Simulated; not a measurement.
All-electron atom: Yb in [Kr] 4d10 4f14 5s2 5p4 6s2 5d2 (not the ground configuration).

All-electron calculation, scalar-relativistic Kohn-Sham, OLYP, spin-polarised, spherical densities, point nucleus; open shells are filled with parallel spins first (spin-orbit coupling, left out, can overturn this in heavy ions). Program: a radial shooting solver on a logarithmic mesh with Libxc functionals.

Energy parts (hartree):
part                       energy
total                 -14062.9336
kinetic                15327.1440
electron-nucleus      -34606.1318
Hartree                 5513.9894
exchange-correlation    -297.9352

Orbitals (lengths in bohr, moments of r in powers of bohr; <r^-3> diverges for s and p1/2; r(max) is where P^2 peaks; r(90%) holds 90 % of the orbital's charge):
orbital  occ.  eigenvalue (hartree)  r(90%)   r(max)  <r^-3>
1s up       1             -2250.784  0.0357  0.01237       -
1s down     1             -2250.778  0.0357  0.01237       -
2s up       1             -381.7357   0.129  0.07058       -
2s down     1             -381.7302   0.129  0.07058       -
2p up       3             -336.4844   0.121  0.05756   15980
2p down     3             -336.4772   0.121  0.05756   15980
3s up       1             -86.21537   0.318   0.1994       -
3s down     1             -86.21336   0.318   0.1994       -
3p up       3             -72.57620   0.323   0.1965    3487
3p down     3             -72.57341   0.323   0.1966    3487
3d up       5             -56.00141   0.305   0.1601   458.8
3d down     5             -55.99738   0.305   0.1601   458.8
4s up       1             -17.12908   0.701   0.4550       -
4s down     1             -17.12544   0.701   0.4550       -
4p up       3             -12.65468   0.755   0.4763   790.3
4p down     3             -12.65080   0.754   0.4763   790.3
4d up       5              -6.77238   0.844   0.4909   87.37
4d down     5              -6.76558   0.842   0.4910   87.51
4f up       7              -0.34199    1.34   0.4837   12.42
4f down     7              -0.31156    1.29   0.4825   12.78
5s up       1              -2.26398    1.73    1.069       -
5s down     1              -2.16676    1.71    1.062       -
5p up       3              -1.22967    2.07    1.222   100.3
5p down     1              -1.11701    2.07    1.212   102.8
5d up       2              -0.12012    3.98    1.755   4.076
5d down     0              -0.04145    5.72    1.858   2.740
6s up       1              -0.18123    5.20    2.955       -
6s down     1              -0.14825    5.68    3.185       -
6p up       0              -0.04869    8.74    4.091   5.088
6p down     0              -0.04007    9.46    4.401   3.729

The highest occupied level is 5d up at -3.269 eV. The density falls to 0.001 e/bohr^3 at r = 5.03 bohr. Spin moment in Bohr magnetons: 4. Summed over all electrons, <r^2> = 75.36 bohr^2, which gives a Langevin (diamagnetic) susceptibility term of -59.7 x 10^-6 cm^3/mol.

Timing: the calculation behind this took 0.38 s of wall time on one thread (processor not recorded).
